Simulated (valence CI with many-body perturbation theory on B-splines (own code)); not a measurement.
## Db+ in brief

Method: configuration interaction combined with many-body perturbation theory (CI+MBPT): four valence electrons over a frozen Dirac-Fock core [Rn] 5f14, radial functions for each j: 9 s, 9 p, 10 d, 8 f, 5 g, 3 h, 1 i, with the one-electron correlation potential Σ1 (screened to all orders), the two-electron term Σ2, the three-electron term Σ3, Breit, model QED; selected single and double excitations, second order for the rest, scaled by the run's own slope (own B-spline code, finite nucleus).

For open d shells near neutrality this method errs by about 400 cm⁻¹ on average, and by 1,000 to 3,000 in the worst levels. Among the levels kept, up to 340 cm⁻¹ of a level comes from second order outside the variational space, and about a tenth of that is noise between levels of different J, which matters for small intervals.

Names give the largest LS component (configuration and term), which can be under half, so a name can repeat, a term be missing and a line seem to break the LS rules; names also repeat where a configuration has a term twice.

Rates and lifetimes use the calculated energies. Strong lines usually hold to 10 to 20 %, long lifetimes can be off by a factor of two.

Q: What is the ground level?

A: 6d2 7s2 3F_2, composition 74 % 6d2 7s2 3F + 15 % 6d2 7s2 1D, g = 0.743.

Q: Among levels below 47226 cm⁻¹, which E1 lines absorb most strongly from the ground level?

A: to 6d2 7s 7p 5F°_1 at 265.8 nm, f = 0.0526; to 6d2 7s 7p 5F°_2 at 264.4 nm, f = 0.0330; to 6d2 7s 7p 5D°_2 at 212.8 nm, f = 0.0314.

Q: Where does the other parity begin?

A: At 6d 7s2 7p 3F°_2, 21260 cm⁻¹.

Q: What is the ionisation energy?

A: 15.746 eV; NIST lists 14 ± 1.6 eV (theoretical).

Q: How well does LS coupling describe the low levels?

A: Among the lowest 20 levels the leading LS term, summed over configurations, holds 67 % on average. For single configurations the figures are 58 % in LS and 58 % in jj coupling. Terms mix most in the J = 4 level at 18446 cm⁻¹, where the leading one holds 41 %.

Q: How is the term 3F of the ground level split?

A: J = 2 at 0.0, J = 3 at 7716, J = 4 at 12593 cm⁻¹.

Q: Name the longest-lived excited levels whose lifetime is computed, and their main decay.

A: 6d2 7s2 3P_0 at 5814 cm⁻¹ lives 372 s, mostly by E2 to 6d2 7s2 3F_2; 6d3 7s 5F_5 at 21624 cm⁻¹ lives 1.67 s, mostly by M1 to 6d3 7s 5F_4; 6d2 7s2 3P_1 at 9253 cm⁻¹ lives 1.20 s, mostly by M1 to 6d2 7s2 3P_0.

Cost: the run behind this took 9.7 min (wall time) on one thread of Intel Xeon at 2.3 GHz. The host was shared, so the time is rough.
